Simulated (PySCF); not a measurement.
Compound: Ga(CNMe)H3, C2H6GaN.
Cartesian coordinates in Å at the PBE0-D3(BJ)/def2-SVP level; atoms count from 1:
```xyz
10
C2H6GaN angstrom
Ga     0.0113   -0.0079   -2.4540
C      0.0218   -0.0073   -0.3319
N      0.0148   -0.0077    0.8293
C      0.0121   -0.0068    2.2367
H     -1.0230   -0.0374    2.6048
H      0.5010    0.9051    2.6071
H      0.5549   -0.8870    2.6085
H      1.5714   -0.0045   -2.7107
H     -0.7755    1.3418   -2.6947
H     -0.7641   -1.3651   -2.6908
```

Theory: PySCF, TDDFT PBE0/def2-SVPD, vertical, gas phase, core orbitals frozen in the response. Relativistic effects, spin–orbit coupling among them, are left out although an element past zinc is present.

Ground-to-excited transition dipoles (e·a0, same axes as the geometry; the sign carries no meaning), for the states with f of 0.002 or more among the lowest 12:

```csv
state,E (hartree),μx,μy,μz
S2,0.1996,-0.302,0.027,0.018
S3,0.1997,-0.027,-0.314,-0.007
S4,0.2160,0.014,0.001,1.476
S5,0.2376,0.429,0.179,-0.021
S6,0.2379,-0.181,0.426,0.006
S7,0.2676,-0.450,-0.134,0.005
S8,0.2680,-0.128,0.441,0.001
S9,0.2696,-0.469,-0.138,0.017
S10,0.2698,-0.143,0.470,0.005
S11,0.2795,-0.461,-0.088,-0.019
S12,0.2797,0.090,-0.465,0.004
```

(1) What oscillator strength does each state have?

(2) The point group is C3v. Which irreducible representation does each state belong to?

(3) What peak molar absorption coefficient would the strongest computed level give as a lone Gaussian band 0.5 eV wide at half height?

Results:

(1) f = (2/3) ΔE |μ|² with ΔE in hartree (27.2114 eV).

| state | \|μ\|² (au) | \|μ\| (D) | f |
| --- | --- | --- | --- |
| S2 | 0.093 | 0.77 | 0.012 |
| S3 | 0.099 | 0.80 | 0.013 |
| S4 | 2.179 | 3.75 | 0.314 |
| S5 | 0.217 | 1.18 | 0.034 |
| S6 | 0.214 | 1.18 | 0.034 |
| S7 | 0.220 | 1.19 | 0.039 |
| S8 | 0.211 | 1.17 | 0.038 |
| S9 | 0.239 | 1.24 | 0.043 |
| S10 | 0.241 | 1.25 | 0.043 |
| S11 | 0.221 | 1.19 | 0.041 |
| S12 | 0.225 | 1.20 | 0.042 |

(2) The ground state is totally symmetric, so the direction of μ fixes the label. Polarised along the main axis, so A1: S4. Polarised across the main axis, so E: S2, S3, S5, S6, S7, S8, S9, S10, S11 and S12.

(3) ε(max) = 2.175×10⁸ f / FWHM, with the width in cm⁻¹. S4: 2.175×10⁸ × 0.3137 / 4033 ≈ 17000 L mol⁻¹ cm⁻¹.

S2/S3, S5/S6, S7/S8, S9/S10 and S11/S12 coincide within about 0.01 eV; within a degenerate level the directions of the single components are arbitrary.

The TDDFT PBE0/def2-SVPD run behind this (10 atoms in its input) took 49 s (wall time) on one thread of Intel Xeon at 2.5 GHz, with a peak memory of 0.75 GiB. The host was shared with other jobs, which can slow a run.
